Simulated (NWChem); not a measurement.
```
                  SMILES   formula  geometry optimised at
-  ---------------------  --------  ---------------------
A            [I][InH][I]     InHI2    PBE-D3(BJ)/def2-SVP
B          [Cl][BiH][Cl]    BiHCl2          PBE0/def2-SVP
C  [Al]([SH])([CH3])[Cl]  CH4AlClS          PBE0/def2-SVP
D     C1B([C@@H](C=1)F)O   C3H4BFO          PBE0/def2-SVP
```

Rank by dipole moment, lowest first, as NWChem gives it at CAM-B3LYP/def2-SVP; def2 core potentials past Kr. Flexible species stand in one conformer each, which need not be the lowest.

D (0.90 D), A (1.81 D), C (2.69 D), B (4.03 D)
